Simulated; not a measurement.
The molybdenum ion Mo2+, configuration [Kr] 4d3.5 5d0.5 (fractional occupations, a model configuration). Calculated with a radial shooting solver on a logarithmic mesh with Libxc functionals: Dirac Kohn-Sham, AM05, spin-unpolarised, spherical densities, finite nucleus; open shells are shared between the two j in proportion to 2j + 1; Fermi nuclear charge, rms radius 4.4091 fm.

Unscreened Slater integrals over Kohn-Sham orbitals (eV). Large and small components are both included.

\begin{tabular}{lr}
integral & value \\ \hline
F0(5d5/2,5d5/2) & 4.7031 \\
F2(5d5/2,5d5/2) & 2.5482 \\
F4(5d5/2,5d5/2) & 1.7333 \\
F0(5d5/2,5d3/2) & 4.7126 \\
F2(5d5/2,5d3/2) & 2.5532 \\
G2(5d5/2,5d3/2) & 2.5531 \\
G4(5d5/2,5d3/2) & 1.7362 \\
F0(5d5/2,4d5/2) & 6.0526 \\
F2(5d5/2,4d5/2) & 1.2750 \\
F4(5d5/2,4d5/2) & 0.56517 \\
G0(5d5/2,4d5/2) & 0.37249 \\
G2(5d5/2,4d5/2) & 0.43346 \\
G4(5d5/2,4d5/2) & 0.34175 \\
F0(5d5/2,4d3/2) & 6.0580 \\
F2(5d5/2,4d3/2) & 1.2664 \\
G2(5d5/2,4d3/2) & 0.43353 \\
G4(5d5/2,4d3/2) & 0.34105 \\
F0(5d3/2,5d3/2) & 4.7221 \\
F2(5d3/2,5d3/2) & 2.5585 \\
F0(5d3/2,4d5/2) & 6.0728 \\
F2(5d3/2,4d5/2) & 1.2824 \\
G2(5d3/2,4d5/2) & 0.43150 \\
G4(5d3/2,4d5/2) & 0.34094 \\
F0(5d3/2,4d3/2) & 6.0781 \\
F2(5d3/2,4d3/2) & 1.2737 \\
G0(5d3/2,4d3/2) & 0.37124 \\
G2(5d3/2,4d3/2) & 0.43167 \\
F0(4d5/2,4d5/2) & 14.731 \\
F2(4d5/2,4d5/2) & 7.3892 \\
F4(4d5/2,4d5/2) & 4.8232 \\
F0(4d5/2,4d3/2) & 14.792 \\
F2(4d5/2,4d3/2) & 7.4190 \\
G2(4d5/2,4d3/2) & 7.4167 \\
G4(4d5/2,4d3/2) & 4.8414 \\
F0(4d3/2,4d3/2) & 14.854 \\
F2(4d3/2,4d3/2) & 7.4500 \\
\end{tabular}

Run time: the calculation behind this needed 0.18 s on one thread (processor not recorded).
